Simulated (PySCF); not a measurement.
Compounds:

A. SMILES C1(F)=NN(C)N=C1C(C)=O
B. `C=C=C(C)C`
C. N-Cyanomethanimine (SMILES C(N=C)#N)
D. `CNC(=O)[C@@H](C)C=O`

Spectrum 1. ¹H NMR (400 MHz, computed): δ 4.81 (sept, J = 3.9 Hz, 2H), 1.79 (t, J = 3.9 Hz, 6H). ¹³C{¹H} NMR (computed): δ 219.1 (C), 100.2 (C), 76.1 (CH2), 23.2 (CH3).

Spectrum 2. ¹H NMR (400 MHz, computed): δ 8.24 (m, 1H), 8.04 (m, 1H). ¹³C{¹H} NMR (computed): δ 176.5 (CH2), 114.4 (C).

Spectrum 3. ¹H NMR (400 MHz, computed): δ 4.17 (s, 3H), 2.62 (s, 3H). ¹³C{¹H} NMR (computed): δ 193.7 (C), 171.5 (C), 134.5 (C), 42.8 (CH3), 30.5 (CH3).

Spectrum 4. ¹H NMR (400 MHz, computed): δ 9.81 (d, 1H), 6.18 (br, 1H), 3.06 (d, 3H), 2.93 (m, 1H), 1.52 (d, 3H). ¹³C{¹H} NMR (computed): δ 214.3 (CH), 166.0 (C), 55.5 (CH), 27.3 (CH3), 12.1 (CH3).

[PySCF 2.14.0 with density-fitted response routines: spin–spin couplings from B3LYP/pcJ-1 (spin–dipole term left out of most H,H and C,H couplings); GIAO PBE0/pcSseg-1 shieldings; geometry from GFN2-xTB; single conformer; no solvent; non-relativistic; equivalent nuclei averaged]

Scale: TMS for ¹H (σref 31.72) and ¹³C (σref 186.93) (reference shieldings calculated alike). Multiplet labels drop J under 1 Hz and among equivalent protons, and merge close values. Unscaled 3J(H,H) run several per cent high. Splittings of carbon signals by F and P are missing where no couplings were computed. Where no couplings were computed, multiplicities follow the n + 1 count of equivalent neighbours, and m marks all less simple cases (inequivalent or close neighbours, rings, F or P nearby). Acid and N–H amide carbonyl carbons lie up to 10 ppm further downfield in solution (hydrogen bonding). Shifts are as computed. Against solution values, carbons near 30 ppm lie about +3 ppm off and those near 130 ppm about +5 ppm. Of 1211 compounds with measured shifts, 218 miss one by over three times the rms of a fit or turn the order of signals round; such compounds aren't used in these exercises. OH and NH positions are gas-phase values without hydrogen bonding to other molecules.

Q: Match each spectrum to its structure.

A: 1–B, 2–C, 3–A, 4–D.

- Spectrum 1 (B): 4 ¹³C signals; δC 219.1 is a central carbon of an allene; δC 23.2 is an allylic methyl carbon.
- Spectrum 2 (C): 2 ¹³C signals; δC 114.4 is a nitrile carbon; δC 176.5 is a C=N carbon.
- Spectrum 3 (A): 5 ¹³C signals; δC 193.7 is a ketone carbonyl carbon; δC 171.5 is an aromatic carbon bearing fluorine.
- Spectrum 4 (D): 5 ¹³C signals; δC 214.3 is an aldehyde carbonyl carbon; δC 166.0 is an amide carbonyl carbon.

Wall-clock times: B3LYP/pcJ-1 indirect spin-spin coupling (2 runs, 6 to 13 atoms), 8.3 to 18 s each; PBE0/pcSseg-1 NMR shielding (4 runs, 6 to 17 atoms), 5.5 s to 1.8 min each. They ran on one thread (processor not recorded). The times give a sense of scale, and aren't a controlled comparison.
